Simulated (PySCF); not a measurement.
Isomers of C7H8, mass 92.063 u with the commonest isotopes. Method used: PySCF 2.14.0, PBE0-D3(BJ)/def2-SVP geometry optimisation, gas phase. One conformer each, none proved a minimum here; rigid rotors.

Problem. Order these by dipole moment, largest first.
A. `C1=C[C@H]2C=C[C@@H]1C2`
B. `[CH:1]1=[CH:2][CH:3]=[CH:4][CH2:5][CH:6]=[CH:7]1` with C1–C2–C3–C4 -32°, C3–C4–C5–C6 68°, C4–C5–C6–C7 -68°, C2–C1–C7–C6 32°
C. spiro[2.4]hepta-4,6-diene, `C1=CC2(C=C1)CC2`
D. `C#C[C@@H]1C[C@@H]2C[C@@H]21`

Solution. C (1.12 D), D (0.90 D), B (0.32 D), A (0.02 D).

Problem. Order these by rotational constant B, smallest first.
A. `C=CC#CC(=C)C` (methyl divinyl acetylene)
B. `C[C@]12[C@@H]3[C@@H]([C@@H]32)C=C1`
C. `[CH:1]1=[CH:2][CH:3]=[CH:4][CH2:5][CH:6]=[CH:7]1` with C1–C2–C3–C4 -32°, C3–C4–C5–C6 68°, C4–C5–C6–C7 -68°, C2–C1–C7–C6 32° (cycloheptatriene)
D. `C1=CC2(C=C1)CC2` (spiro[2.4]hepta-4,6-diene)
E. `C#C[C@@H]1C[C@@H]2C[C@@H]21`
F. `[CH:1]#[C:2][C:3](=[CH2:4])[CH2:5][CH:6]=[CH2:7]` with C2–C3–C5–C6 63°, C3–C5–C6–C7 123°
G. `CC1=CC=CC=C1`

Solution. A (1126 MHz), F (1770 MHz), E (2132 MHz), D (2461 MHz), G (2521 MHz), B (3164 MHz), C (3692 MHz).

Problem. Order these by rotational constant C, smallest first.
A. `Cc1ccccc1`
B. methyl divinyl acetylene, `C(C)(C#CC=C)=C`
C. `C#C[C@@H]1C[C@@H]2C[C@@H]21`
D. `[CH:1]1=[CH:2][CH:3]=[CH:4][CH2:5][CH:6]=[CH:7]1` with C1–C2–C3–C4 -32°, C3–C4–C5–C6 68°, C4–C5–C6–C7 -68°, C2–C1–C7–C6 32°
E. `[CH:1]#[C:2][C:3](=[CH2:4])[CH2:5][CH:6]=[CH2:7]` with C2–C3–C5–C6 63°, C3–C5–C6–C7 123°
F. `C[C@@]12C=C[C@H]3[C@@H]1[C@H]32`
G. `C1=C[C@H]2C=C[C@@H]1C2`

Solution. B (991.4 MHz), E (1354 MHz), A (1751 MHz), C (1888 MHz), D (2036 MHz), F (2313 MHz), G (3198 MHz).

| SMILES | point group | Ia (u·Å²) | Ib (u·Å²) | Ic (u·Å²) | κ | μa (D) | μb (D) | μc (D) |
| --- | --- | --- | --- | --- | --- | --- | --- | --- |
| C1=CC=CCC=C1 | Cs | 136.41 | 136.90 | 248.17 | 0.98 | 0.29 | 0.00 | 0.14 |
| C1=C[C@H]2C=C[C@@H]1C2 | C2v | 117.19 | 139.30 | 158.03 | -0.23 | 0.00 | 0.00 | 0.02 |
| C#CC(=C)CC=C | C1 | 121.68 | 285.49 | 373.15 | -0.70 | 0.11 | 0.16 | 0.19 |
| C#C[C@@H]1C[C@@H]2C[C@@H]21 | C1 | 87.18 | 237.09 | 267.61 | -0.88 | 0.84 | 0.20 | 0.24 |
| C=CC#CC(=C)C | – | 64.57 | 448.94 | 509.79 | -0.96 | 0.11 | 0.26 | 0.02 |
| Cc1ccccc1 | – | 91.28 | 200.50 | 288.61 | -0.59 | 0.41 | 0.05 | 0.04 |
| C[C@@]12C=C[C@H]3[C@@H]1[C@H]32 | Cs | 95.94 | 159.73 | 218.52 | -0.42 | 0.51 | 0.77 | 0.00 |
| C1=CC2(C=C1)CC2 | C2v | 82.29 | 205.34 | 248.51 | -0.79 | 1.12 | 0.00 | 0.00 |

Time and hardware: 8 timed runs behind this (PBE0-D3(BJ)/def2-SVP geometry optimisation; inputs of 15 atoms) needed 22 to 97 s of wall time each (median 37 s), on one thread of Arm Neoverse V1 or Intel Xeon Platinum 8488C (where recorded). Some hosts were shared with other jobs.
